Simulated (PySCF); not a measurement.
PySCF input for ammonium with 1 NH3 (H₇N₂), SMILES N.[NH4+] (of its parts, which are bonded in the computed structure), charge +1, multiplicity 1, PBE0-D3(BJ)/def2-TZVP. Geometry: PBE0-D3(BJ)/def2-TZVP. The geometry has at least one imaginary mode, so it is a saddle point at that level.

```python
import numpy as np
from pyscf import gto, scf, dft, df
from pyscf.hessian import thermo

mol = gto.M(
    atom='''
    N    -0.00000000    0.00000000   -1.30167173
    H     0.84892002   -0.41923418   -1.67478467
    H    -0.06139256    0.94480339   -1.67478467
    H    -0.78752745   -0.52556922   -1.67478467
    H     0.00000000    0.00000000   -0.00000000
    N     0.00000000    0.00000000    1.30167173
    H     0.84892001    0.41923418    1.67478467
    H    -0.78752746    0.52556921    1.67478467
    H    -0.06139256   -0.94480339    1.67478467
    ''',
    basis='def2-TZVP',
    charge=1,
    spin=0,
    max_memory=1600,
    verbose=3,
)
mf = dft.RKS(mol, xc='pbe0').density_fit(auxbasis='def2-universal-jkfit')
mf.disp = 'd3bj'
mf.grids.level = 3
mf.conv_tol = 1e-11
mf.max_cycle = 100
mf.kernel()

# [left out here: the lines that compute and print the analytic Hessian (its translational invariance restored by hand, since the grid's response is missing), thermochemistry and intensities]
```

Program output:

```
converged SCF energy = -113.417109699379

WARN: DFTD3 does not support analytical Hessian, using finite difference


WARN: Mole.unit (angstrom) is changed to Bohr

Mode                                 0                   1                   2
Irrep
Freq [cm^-1]                     -481.8812             41.5317            423.5742
Reduced mass [au]                   1.0151              1.0080              1.0228
Force const [Dyne/A]               -0.1389              0.0010              0.1081
Char temp [K]                    -693.3197             59.7549            609.4290
Normal mode                   x     y     z       x     y     z       x     y     z
       0   N                -0.00 -0.00  0.02    0.00 -0.00  0.00   -0.02  0.01 -0.00
       1   H                 0.03 -0.01  0.09   -0.18 -0.36  0.00    0.14 -0.08  0.47
       2   H                -0.00  0.03  0.09    0.41  0.03  0.00    0.15 -0.08 -0.25
       3   H                -0.03 -0.02  0.09   -0.23  0.34  0.00    0.15 -0.08 -0.22
       4   H                -0.00 -0.00 -0.97   -0.00  0.00 -0.00   -0.31  0.17 -0.00
       5   N                 0.00  0.00  0.02   -0.00  0.00 -0.00   -0.02  0.01  0.00
       6   H                -0.03 -0.01  0.09   -0.18  0.36 -0.00    0.15 -0.08 -0.27
       7   H                 0.03 -0.02  0.09   -0.23 -0.34 -0.00    0.15 -0.08  0.47
       8   H                 0.00  0.03  0.09    0.41 -0.03 -0.00    0.15 -0.08 -0.20
Mode                                 3                   4                   5
Irrep
Freq [cm^-1]                      423.5805            562.1665            651.0502
Reduced mass [au]                   1.0228              3.9582              1.1860
Force const [Dyne/A]                0.1081              0.7370              0.2962
Char temp [K]                     609.4380            808.8324            936.7163
Normal mode                   x     y     z       x     y     z       x     y     z
       0   N                 0.01  0.02  0.00   -0.00 -0.00  0.17    0.07 -0.04 -0.00
       1   H                -0.08 -0.15 -0.02    0.00 -0.00  0.18   -0.10  0.06 -0.49
       2   H                -0.08 -0.15 -0.40   -0.00  0.00  0.18   -0.13  0.06  0.28
       3   H                -0.08 -0.15  0.42   -0.00 -0.00  0.18   -0.12  0.08  0.21
       4   H                 0.17  0.31 -0.00   -0.00  0.00 -0.00    0.00  0.00 -0.00
       5   N                 0.01  0.02  0.00    0.00  0.00 -0.17   -0.07  0.04  0.00
       6   H                -0.08 -0.15  0.39    0.00  0.00 -0.18    0.11 -0.08 -0.26
       7   H                -0.08 -0.15  0.04   -0.00  0.00 -0.18    0.10 -0.06  0.49
       8   H                -0.08 -0.14 -0.43   -0.00 -0.00 -0.18    0.13 -0.06 -0.23
Mode                                 6                   7                   8
Irrep
Freq [cm^-1]                      651.0569           1339.3704           1361.9361
Reduced mass [au]                   1.1860              1.2022              1.2005
Force const [Dyne/A]                0.2962              1.2707              1.3120
Char temp [K]                     936.7260           1927.0558           1959.5228
Normal mode                   x     y     z       x     y     z       x     y     z
       0   N                 0.04  0.07  0.00   -0.00  0.00  0.08   -0.00 -0.00 -0.08
       1   H                -0.07 -0.13 -0.04   -0.13  0.06 -0.34    0.12 -0.06  0.34
       2   H                -0.08 -0.10 -0.40    0.01 -0.14 -0.34   -0.01  0.14  0.34
       3   H                -0.05 -0.11  0.44    0.12  0.08 -0.34   -0.12 -0.08  0.34
       4   H                -0.00  0.00 -0.00   -0.00 -0.00  0.00    0.00 -0.00  0.17
       5   N                -0.04 -0.07 -0.00    0.00 -0.00 -0.08    0.00 -0.00 -0.08
       6   H                 0.06  0.12 -0.41   -0.13 -0.06  0.34   -0.12 -0.06  0.34
       7   H                 0.08  0.13 -0.02    0.12 -0.08  0.34    0.12 -0.08  0.34
       8   H                 0.08  0.10  0.44    0.01  0.14  0.34    0.01  0.14  0.34
Mode                                 9                  10                  11
Irrep
Freq [cm^-1]                     1596.8388           1596.8398           1656.1984
Reduced mass [au]                   1.1135              1.1135              1.0569
Force const [Dyne/A]                1.6729              1.6729              1.7080
Char temp [K]                    2297.4954           2297.4970           2382.9008
Normal mode                   x     y     z       x     y     z       x     y     z
       0   N                 0.06 -0.00 -0.00   -0.00 -0.06  0.00   -0.04  0.00  0.00
       1   H                -0.03 -0.19  0.03    0.20  0.36  0.02   -0.01  0.21 -0.18
       2   H                -0.45 -0.03 -0.00    0.05 -0.06 -0.04    0.51  0.05  0.03
       3   H                -0.10  0.25 -0.03   -0.23  0.28  0.02    0.12 -0.32  0.15
       4   H                -0.52  0.03  0.00    0.03  0.52 -0.00    0.00  0.01 -0.00
       5   N                 0.06 -0.00 -0.00   -0.00 -0.06  0.00    0.04 -0.01  0.00
       6   H                -0.05  0.23 -0.03   -0.20  0.33  0.02   -0.05  0.29 -0.16
       7   H                -0.08 -0.21  0.04    0.24  0.31  0.02   -0.05 -0.24  0.17
       8   H                -0.45  0.03 -0.00    0.00 -0.06 -0.04   -0.51  0.03 -0.01
Mode                                12                  13                  14
Irrep
Freq [cm^-1]                     1656.1994           1758.1092           1758.1119
Reduced mass [au]                   1.0569              1.0095              1.0095
Force const [Dyne/A]                1.7080              1.8385              1.8385
Char temp [K]                    2382.9022           2529.5278           2529.5316
Normal mode                   x     y     z       x     y     z       x     y     z
       0   N                 0.00  0.04 -0.00   -0.00  0.01  0.00   -0.01 -0.00  0.00
       1   H                -0.25 -0.42 -0.07    0.14  0.19  0.12    0.01 -0.15  0.22
       2   H                -0.09  0.10  0.19    0.01 -0.09 -0.25   -0.26 -0.02 -0.00
       3   H                 0.28 -0.30 -0.12   -0.16  0.17  0.13   -0.01  0.15 -0.22
       4   H                 0.01 -0.00 -0.00    0.05 -0.75 -0.00    0.75  0.05  0.00
       5   N                -0.01 -0.04  0.00   -0.00  0.01  0.00   -0.01 -0.00 -0.00
       6   H                -0.24  0.36  0.10   -0.14  0.21  0.10    0.03  0.12 -0.23
       7   H                 0.29  0.36  0.09    0.16  0.14  0.15   -0.03 -0.17  0.20
       8   H                 0.02 -0.10 -0.19   -0.04 -0.08 -0.25   -0.26  0.03  0.03
Mode                                15                  16                  17
Irrep
Freq [cm^-1]                     3466.8085           3471.9595           3574.1319
Reduced mass [au]                   1.0279              1.0298              1.0905
Force const [Dyne/A]                7.2790              7.3137              8.2077
Char temp [K]                    4987.9655           4995.3766           5142.3800
Normal mode                   x     y     z       x     y     z       x     y     z
       0   N                -0.00 -0.00 -0.03    0.00  0.00  0.03    0.00  0.05 -0.00
       1   H                -0.34  0.17  0.13    0.34 -0.17 -0.13    0.19 -0.08 -0.08
       2   H                 0.02 -0.38  0.13   -0.02  0.38 -0.13    0.03 -0.51  0.20
       3   H                 0.32  0.21  0.13   -0.32 -0.21 -0.13   -0.26 -0.16 -0.12
       4   H                -0.00 -0.00 -0.02    0.00 -0.00 -0.00    0.00  0.00 -0.00
       5   N                -0.00  0.00 -0.03    0.00 -0.00 -0.03    0.02 -0.05  0.00
       6   H                 0.34  0.17  0.13    0.34  0.17  0.13    0.01 -0.01  0.00
       7   H                -0.32  0.21  0.13   -0.32  0.21  0.13   -0.37  0.24  0.17
       8   H                -0.02 -0.38  0.13   -0.02 -0.38  0.13    0.03  0.44 -0.17
Mode                                18                  19                  20
Irrep
Freq [cm^-1]                     3574.1328           3574.4181           3574.4201
Reduced mass [au]                   1.0905              1.0908              1.0908
Force const [Dyne/A]                8.2078              8.2112              8.2112
Char temp [K]                    5142.3814           5142.7918           5142.7947
Normal mode                   x     y     z       x     y     z       x     y     z
       0   N                -0.05  0.00  0.00   -0.04  0.04  0.00    0.04  0.04  0.00
       1   H                 0.43 -0.22 -0.19    0.42 -0.20 -0.18   -0.15  0.09  0.07
       2   H                -0.01 -0.07  0.03    0.02 -0.38  0.15    0.03 -0.33  0.13
       3   H                 0.34  0.23  0.16    0.07  0.06  0.03   -0.42 -0.28 -0.20
       4   H                -0.00  0.00  0.00   -0.00  0.00  0.00    0.00  0.00  0.00
       5   N                 0.05  0.02 -0.00   -0.05  0.02 -0.00    0.02  0.05 -0.00
       6   H                -0.46 -0.22 -0.20    0.34  0.18  0.15   -0.31 -0.14 -0.13
       7   H                -0.20  0.14  0.09    0.42 -0.28 -0.20    0.13 -0.08 -0.06
       8   H                -0.01 -0.26  0.10   -0.02 -0.11  0.04   -0.03 -0.50  0.19
temperature 298.1500 [K]
pressure 101325.00 [Pa]
Rotational constants [GHz] 93.21647 7.52720 7.52720
Symmetry number 6
Zero-point energy (ZPE) 0.08364 [Eh]   219589.125 [J/mol]
                           tot       elec      trans        rot        vib
Entropy [J/mol/K]       263.397      0.000    153.112     75.629     34.656
Cv [J/mol/K]             59.608      0.000     12.472     12.472     34.664
Cp [J/mol/K]             67.922      0.000     20.786     12.472     34.664
Internal energy [J/mol]                      3718.434   3718.434 224604.074
Internal energy [Eh]   -113.32873  -113.41711
Enthalpy [J/mol]                             6197.391   3718.434 224604.074
Enthalpy [Eh]          -113.32779
Gibbs free energy [J/mol]                  -39452.934 -18830.355 214271.266
Gibbs free energy [Eh] -113.35770
mode   freq/cm-1   IR/(km/mol)
   1     -481.88      3539.431
   2       41.53         0.000
   3      423.57        41.916
   4      423.58        41.914
   5      562.17         0.000
   6      651.05         0.000
   7      651.06         0.000
   8     1339.37         0.000
   9     1361.94       960.781
  10     1596.84       142.975
  11     1596.84       142.970
  12     1656.20         0.050
  13     1656.20         0.049
  14     1758.11         0.198
  15     1758.11         0.198
  16     3466.81        53.908
  17     3471.96         0.000
  18     3574.13         8.524
  19     3574.13        11.023
  20     3574.42       137.317
  21     3574.42       137.276
max |gradient| / (hartree/bohr): 2.1065135430831388e-05
APT charges: [-0.5988  0.2341  0.2342  0.2342  0.7927 -0.5988  0.2342  0.2342  0.2341]
```

The calculation finished and met its thresholds. The end point has an imaginary mode, so it is no minimum.
